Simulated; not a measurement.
```yaml
crystal:
  periodic: [false, false, false]
  atoms:
    - {symbol: S, position_ang: [-1.076150, -1.109468, 0.444977]}
    - {symbol: S, position_ang: [-0.134367, 0.649099, 1.043026]}
    - {symbol: S, position_ang: [0.462994, -2.944890, 2.900617]}
    - {symbol: S, position_ang: [-0.701795, 2.031353, -3.258893]}
    - {symbol: S, position_ang: [0.210798, -2.746349, 0.930192]}
    - {symbol: S, position_ang: [1.155237, 1.330491, -0.478036]}
    - {symbol: S, position_ang: [0.083285, 2.789765, -1.581874]}
basis:
  gaussian: {orbitals: def2-TZVPD, initial_orbitals: start.molden}
total_charge: -1
magnetization: {spin_polarized: true, initial_magnetization: 1}
hamiltonian: {xc: {name: wB97X-V}}
scf: {omitted_lower_state_checks: [starts]}
output: {orbitals: {seedname: orbitals}}
```

The file start.molden holds the orbitals of an earlier run on this structure, at another level or in another basis.

```sh
$ dft run in.yaml --threads 4 --pin off --events-out ev --progress --plain --max-ram 4787MiB
```

Does this run fit into the memory that it is given?

No. It has 322 basis functions, and the program plans for 6 GiB where 5 GiB are given.

The wB97X-V/def2-TZVPD single point behind this (7 atoms in its input) lasted 6 s of wall time on 4 threads of Arm Neoverse V1. The host was shared with other jobs. The program was a development build.
